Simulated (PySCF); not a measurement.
**EPR parameters of C2H8PSi2**

C2H8PSi2 (doublet state).
Z-matrix (Å and degrees, GFN2-xTB geometry), rows numbered from 1:
```
C 
C   1  1.3239
Si  2  1.8829  1  124.05
Si  3  2.3237  2  106.35  1   -77.05
P   4  2.2404  3  113.80  2   -34.46
H   1  1.0789  2  121.52  3    -2.45
H   1  1.0798  2  122.84  3   178.22
H   2  1.0835  1  118.32  3  -177.56
H   3  1.4693  2  109.64  1    40.34
H   3  1.4712  2  106.38  1   155.44
H   4  1.4816  3  114.55  2  -151.10
H   5  1.3835  4   95.49  3    59.51
H   5  1.3836  4   96.59  3   152.67
```

The hyperfine couplings belong to this conformer and change with its torsions.

Identity: `C=C[SiH2][SiH]P` [radical].

Method: UKS B3LYP, pcH-1 on C H P Si, non-relativistic, mean-field spin-orbit, GIAO in PySCF 2.14.0. Isolated species at its GFN2-xTB geometry (one conformer only). The geometry wasn't refined by DFT: couplings that depend on bond lengths, twists or pyramidal angles can differ widely from those at the functional's own minimum, by a factor of two or more for some ions and for spin on atoms past the first row. No stability test was run, so a lower SCF solution isn't excluded.

| Quantity | Value |
| --- | --- |
| g1, g2, g3 | 2.00158, 2.00488, 2.00879 |
| g_iso | 2.00508 |
| Form of g | rhombic: the two nearest values differ by 46 % of g3 − g1 |
| ⟨S²⟩ | 0.7528 (exact 0.7500) |
| α and β electrons | 32, 31 |
| Total energy | -1001.34191 Eh |

Hyperfine couplings atom by atom, in MHz; T1 to T3 are the principal values of the dipolar part:

```
atom  isotope   a_iso  of which spin–orbit      T1     T2     T3  Mulliken spin population
  C1      13C     1.0                  0.0    -0.9   -0.4    1.3                      0.01
  C2      13C    -0.5                  0.0    -0.6    0.0    0.7                     -0.01
 Si3     29Si   -30.5                  0.0    -9.7    3.5    6.1                      0.02
 Si4     29Si  -379.0                  0.7  -155.7   77.2   78.5                      0.84
  P5      31P    54.0                 -0.3   -54.6  -45.7  100.2                      0.09
  H6       1H     0.2                  0.0    -1.4   -0.7    2.1                      0.00
  H7       1H     0.2                  0.0    -0.9   -0.5    1.4                      0.00
  H8       1H    -0.2                  0.0    -1.1   -0.7    1.7                      0.00
  H9       1H     6.7                  0.0    -2.4   -1.2    3.6                      0.00
 H10       1H    54.5                  0.0    -2.1   -0.3    2.4                      0.03
 H11       1H    22.6                  0.0    -8.6    1.5    7.1                     -0.01
 H12       1H    10.0                  0.0    -3.3   -0.2    3.5                      0.00
 H13       1H    45.2                  0.0    -3.5   -0.6    4.1                      0.01
```

The Mulliken spin populations are largest on Si4 (+0.84) and P5 (+0.09). No atom but Si4 exceeds +0.15. The angles at Si4 add up to 330.2°, so it is pyramidal.

Axes: g2 points within 11° of the Si4–P5 bond.

Under fast tumbling the dipolar parts average out, and these isotropic splittings remain: 1 × 31P (P5, I = 1/2, 2 lines) with 1.92 mT, 2 × 1H (H9/H10, I = 1/2, 3 lines) with 1.09 mT, 2 × 1H (H12/H13, I = 1/2, 3 lines) with 0.98 mT and 1 × 1H (H11, I = 1/2, 2 lines) with 0.81 mT.

Class means assume fast exchange of nuclei equivalent by connectivity; if that motion is slow, each nucleus keeps its own coupling. The 1H value of +30.6 MHz is a mean of couplings from 6.7 to 54.5 MHz in this one geometry, not an average over conformers. The 1H value of +27.6 MHz is a mean of couplings from 10.0 to 45.2 MHz in this one geometry, not an average over conformers.

The 29Si coupling of Si4 (-379.0 MHz) shows only in satellite lines or after enrichment, since that isotope makes up about 4.7 % of natural silicon.

The PySCF run behind this (13 atoms in its input) took 96 s on one thread of Arm Neoverse N1, with a peak memory of 0.79 GiB. The host was shared, so the time is rough.
